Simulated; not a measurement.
PBE against r2SCAN for Ti(O)2, multiplicity 1. Each level is taken at its own relaxed geometries (where no basis is named, def2-TZVP; DFT functionals carry a dispersion term only where D3 is named; B3LYP without a tag has the VWN-RPA local term).

The structure compared is the lowest at r2SCAN among those that both levels reach and that pass the checks made (modes over 15 cm⁻¹, clear bonding, no singlet with degenerate open orbitals and, where defined, T1 under 0.022 for singlets or 0.03 for open shells and <S²> within 0.1 of the pure value). Its geometry at r2SCAN:

```xyz
3

Ti     0.3346    -0.3988     0.3365
O      0.8854     0.3843    -0.9957
O     -1.2199     0.0145     0.6592
```
Charge 0, spin multiplicity 1.

| quantity | BLYP/6-31G* | B3LYP/6-31G* | PBE | r2SCAN | PBE − r2SCAN |
|---|---|---|---|---|---|
| formed O–O (bonds: 1 O–O, 2 O–Ti) (C2v) above [O]=[Ti]=[O] (C2v) (kcal/mol) | 101.8 | 100.4 | 105.6 | 108.3 | -2.7 |
| mean O–Ti bond (Å) | 1.651 | 1.630 | 1.650 | 1.641 | +0.010 |
| highest mode (cm⁻¹) | 1009 | 1067 | 992 | 1028 | -36 |
| harmonic zero-point energy (kcal/mol) | 3.32 | 3.49 | 3.27 | 3.38 | -0.11 |

Energy differences are electronic, without zero-point terms. The ab initio and DFT runs are restricted. Only some starts were tried; other isomers or loose complexes may lie lower. Modes are matched by rank, not by symmetry. CCSD(T) was run as well and its T1 diagnostic is 0.037 or more at all its ends: a warning sign that the checks above can't see in DFT.

r2SCAN is itself an approximate functional, so these are differences between two approximations. Differences are taken before rounding.
Like structures have the same bonds, angles within 12° and torsions within 30°; open shells and d-metal species must also agree within 0.045 Å and 12 % in the top mode, and such a diatomic may not be both longer by over 0.015 Å and stiffer by over 3 % at one level, to screen out the grossest mismatches of electronic state.
Bonds are judged by distance (1.2 times the sum of covalent radii, 1.32 for bridging hydrogen, 1.5 where pieces are held stiffly; atoms across a flat four-ring of two O, N, S or halogen bridges, and doubly bridged s-block atoms, are not joined).
